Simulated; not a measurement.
Species: Ds. Configuration: [Rn] 5f14 6d9 7s1 (a chosen configuration; the ground configuration is not known). Calculated with a radial shooting solver on a logarithmic mesh with Libxc functionals: Dirac Kohn-Sham, PBEsol, spin-unpolarised, spherical densities, finite nucleus; open shells are shared between the two j in proportion to 2j + 1; Fermi nuclear charge, rms radius 6.05 fm (estimated from 0.836 A^(1/3) + 0.57 fm).

Normalised radial functions P(r) = r R(r) (large component), r in bohr:

```
   r/bohr * 6p3/2 (the largest magnitude, 1.05, reaches the edge; | marks zero)
 0.000626                             *
0.0008552                             *
 0.001168                             *
 0.001596                             *
  0.00218                             *
 0.002979                             *
  0.00407                             |*
  0.00556                             |*
 0.007595                             | *
  0.01038                             |  *
  0.01429                             |   *
  0.01952                             |    *
  0.02667                             |    *
  0.03644                             |   *
  0.04978                             *
    0.068                        *    |
   0.0929                      *      |
   0.1269                          *  |
   0.1734                             |      *
   0.2369                             |        *
   0.3236                          *  |
   0.4421               *             |
    0.604                       *     |
   0.8251                             |              *
    1.127                             |                          *
     1.54                             |                    *
    2.104                             |         *
    2.874                             |  *
    3.927                             *
    5.364                             *
    7.329                             *
```

6p3/2: eigenvalue -45.360 eV, 4 radial nodes at r = 0.0497, 0.138, 0.308, 0.663 bohr, <r> = 1.30 bohr, 90 % of the charge inside 1.86 bohr.

The run behind this took 0.26 s on one thread of Intel Xeon Platinum 8488C. The host was shared with other jobs, which can slow a run.
